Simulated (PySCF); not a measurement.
**Substituent effects on chemical shifts**

Parent skeleton `[SiH3:1][SiH2:2][GeH3:3]`; one hydrogen on atom 1 is replaced by X. Hydrogens on one atom are averaged.

Method: NMR shieldings at PBE0/pcSseg-1/GIAO, coordinates at the PBE0-D3(BJ)/def2-SVP level, in PySCF 2.14.0 with density-fitted response routines (rapidly exchanging positions averaged, no relativistic terms, a single conformation, in vacuum).

References, each an isolated molecule treated in the same way: TMS for 29Si and 1H; GeMe4 for 73Ge.

Parent (X = H): Si1 -103.8, Si2 -110.3, Ge3 -336.6, H(Si1) 3.65, H(Si2) 3.55, H(Ge3) 3.61 ppm. Effects are Δδ = δ(X) − δ(H), positive for deshielding.

(1) Give Δδ (ppm) for X = SH, CH2CN, cBu, B(OH)2.

(2) Which position responds most, and to which substituents?

## Answers

(1) 
```
     X                    SMILES    Si1   Si2    Ge3  H(Si1)  H(Si2)  H(Ge3)
    SH       S[SiH2][SiH2][GeH3]  +56.9  +5.9  -13.8   +1.18   +0.02   -0.01
 CH2CN    N#CC[SiH2][SiH2][GeH3]  +43.7  -1.1   -8.6   +0.55   +0.16   +0.11
   cBu  [GeH3][SiH2][SiH2]C1CCC1  +46.0  -1.0   +1.3   +0.46   -0.10   -0.03
B(OH)2   OB(O)[SiH2][SiH2][GeH3]  -14.3  -1.8  +12.3   -0.15   -0.03   +0.02
```

(2) Si1: from -14.3 ppm with B(OH)2 to +56.9 ppm with SH.

Time and hardware: 5 timed runs behind this (PBE0/pcSseg-1 NMR shielding; inputs of 11 to 21 atoms) took 14 to 89 s of wall time each (median 52 s), on one thread of Arm Neoverse N1 or Arm Neoverse V1. The hosts were shared, so the times are rough.
